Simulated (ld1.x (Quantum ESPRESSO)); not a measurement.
**W (Z = 74): ultrasoft pseudisation with PW91, scalar-relativistic reference atom.**

W (Z = 74), ultrasoft, made with ld1.x (Quantum ESPRESSO) 7.5 (PW91, scalar-relativistic). Core [Kr] 4d10 4f14, reference 5s2 5p6 5d4 6s2 6p0. Waves: 5s (bound): rcut 1.35, rcutus 1.50 bohr; 6s (bound): rcut 1.35, rcutus 1.50 bohr; 5p (bound): rcut 1.80, rcutus 1.95 bohr; 6p (bound, empty): rcut 1.80, rcutus 1.95 bohr; 5d (bound): rcut 1.85, rcutus 2.40 bohr; 5d channel at 2.2 Ry: rcut 1.85, rcutus 2.40 bohr; 5f channel at -0.1 Ry: rcut 1.55, rcutus 1.65 bohr. Local part: all-electron potential smoothed inside 1.45 bohr (lloc = -2). Core correction: Bessel-smoothed model core inside 1.30 bohr. Augmentation charge: PSQ, inside the norm-conserving radii.

All-electron outer shells of the reference configuration (PW91, scalar-relativistic, ld1.x):

```
shell  level (eV)  outermost node (bohr)  outermost maximum (bohr)
   4d     -238.48                   0.22                      0.45
   5s      -79.14                   0.53                      0.96
   5p      -43.26                   0.57                      1.09
   4f      -33.27                      –                      0.43
   6s       -5.77                   1.28                      2.64
   5d       -4.53                   0.63                      1.49
   6p       -1.41                   1.54                      3.75
```

Question: Does the generator finish with these settings?

Answer: No. ld1.x (Quantum ESPRESSO) 7.5 stopped with "find_q: problem finding q": no Bessel wave vectors were found that match the logarithmic derivative at the chosen radius.

Timing: the run behind this lasted 0.7 s of wall time on one thread (processor not recorded).
